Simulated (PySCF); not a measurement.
1,2-difluorocyclopenta-1,3-diene (C5H4F2), SMILES FC1=C(F)CC=C1. Atoms are numbered in the order given.

```xyz
11

F      1.4429    -1.4835     0.0000
C      0.6760    -0.3959     0.0000
C     -0.6729    -0.3461     0.0000
F     -1.5276    -1.3659     0.0000
C     -1.1190     1.0825     0.0000
C      0.1852     1.8416     0.0000
C      1.2144     0.9662     0.0000
H     -1.7367     1.3177     0.8862
H     -1.7367     1.3177    -0.8862
H      0.2519     2.9290     0.0000
H      2.2815     1.1906     0.0000
```

Geometry optimised at B3LYP-D3(BJ)/def2-SVP. The values are those of a single conformer.

Calculation: PySCF with PBE/def2-TZVP.

ESP charges are fitted to the potential on shells at 1.4 to 2.0 van der Waals radii. Atomic charges (e):

```
atom    IAO  Mulliken  ESP fit  meta-Löwdin
----  -----  --------  -------  -----------
F1    -0.24     -0.16    -0.16        -0.23
C2     0.21      0.17     0.26         0.21
C3     0.22      0.09     0.15         0.21
F4    -0.23     -0.15    -0.15        -0.23
C5    -0.29     -0.09    -0.25        -0.23
C6    -0.16     -0.22    -0.21        -0.14
C7    -0.18     -0.14    -0.32        -0.15
H8     0.18      0.12     0.16         0.15
H9     0.18      0.12     0.16         0.15
H10    0.16      0.12     0.17         0.13
H11    0.17      0.13     0.21         0.14
```

Task: Give the Mayer and Wiberg (Löwdin basis) orders of the bonds. (An estimate is asked for; the answer gives what the named calculation found.)

Result: 
| bond | Mayer | Wiberg |
|---|---|---|
| F1–C2 | 1.12 | 1.78 |
| C2–C3 | 1.64 | 1.72 |
| C3–F4 | 1.15 | 1.78 |
| C3–C5 | 1.08 | 1.18 |
| C5–C6 | 1.00 | 1.20 |
| C2–C7 | 1.08 | 1.24 |
| C6–C7 | 1.75 | 1.90 |
| C5–H8 | 0.89 | 0.81 |
| C5–H9 | 0.89 | 0.81 |
| C6–H10 | 0.94 | 0.85 |
| C7–H11 | 0.95 | 0.84 |
